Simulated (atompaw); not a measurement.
**What the settings do to the PAW (atompaw) potential of americium**

Base potential:

```
Element                 : americium
Generator               : atompaw 4.2.0.5
Type                    : PAW
Functional              : PBE
Relativity              : scalar-relativistic
Frozen core             : [Xe] 4f14 5d10
Valence charge          : 17
Reference configuration : 5f7 6s2 6p6 6d0 7s1.5 7p0.5
Partial waves           : 6s (bound); 7s (bound); 6p (bound); 7p (bound); 6d (bound, empty); 6d channel at 3 Ry; 5f (bound); 5f channel at 0.65 Ry
Local potential         : troulliermartins scheme with l = 4 at -0.5 Ry, radius 2.30 bohr
Core correction         : smooth core density matched at 2.00 bohr
Augmentation charge     : besselshape compensation charge, radius 2.80 bohr; PAW radius 3.00 bohr; waves and projectors: bloechl
```

Cutoffs, loose and tight: the cutoffs (Ry, on a coarse ladder) from which the occupation-weighted sum of valence levels, in a spherical-Bessel basis at the reference potential, stays within 10 and 1 mRy of its value at 400 Ry. They see the waves, projectors and local potential, not the compensation charge or the core. A dash means not determined.

A true bound ghost makes a file unfit for plane-wave use even where its test errors are small: the radial tests pick states by their node count and pass the ghost by.

| change | outcome | cutoff, loose | cutoff, tight | bound ghosts |
| --- | --- | --- | --- | --- |
| base | generated | 45 Ry | 55 Ry | none |
| local potential troulliermartins scheme with l = 4 at -0.5 Ry, radius 1.26 bohr | failed: atompaw: terminating projector 1000 | – | – | – |
| local potential troulliermartins scheme with l = 4 at -0.5 Ry, radius 1.58 bohr | failed: atompaw: terminating projector 1000 | – | – | – |
| local potential troulliermartins scheme with l = 4 at -0.5 Ry, radius 1.82 bohr | failed: atompaw: terminating projector 1000 | – | – | – |
| local potential troulliermartins scheme with l = 4 at -0.5 Ry, radius 2.10 bohr | generated, no UPF (negative core plus compensation charge) | 55 Ry | 70 Ry | s |
| local potential troulliermartins scheme with l = 4 at -0.5 Ry, radius 2.42 bohr | generated | 40 Ry | 45 Ry | none |
| local potential troulliermartins scheme with l = 4 at -0.5 Ry, radius 2.54 bohr | generated | 35 Ry | 45 Ry | none |

Task: What comes out with this change to the base: local potential troulliermartins scheme with l = 4 at -0.5 Ry, radius 2.80 bohr?

Result: outcome: generated; cutoff, loose: 30 Ry; cutoff, tight: 35 Ry; bound ghosts: none.

Reading the sweep of the r_vloc (base included, trends over the rows without a ghost): The loose cutoff falls from 45 Ry at 2.3 to 30 Ry at 2.8 bohr. Bound ghosts are found at 2.1 bohr. The generation fails at 1.26, 1.58, 1.82 bohr.

Run times: 8 timed runs behind this (3 unconverged or failed) lasted 11 to 14 s of wall time each (median 12 s), on one thread (processor not recorded).
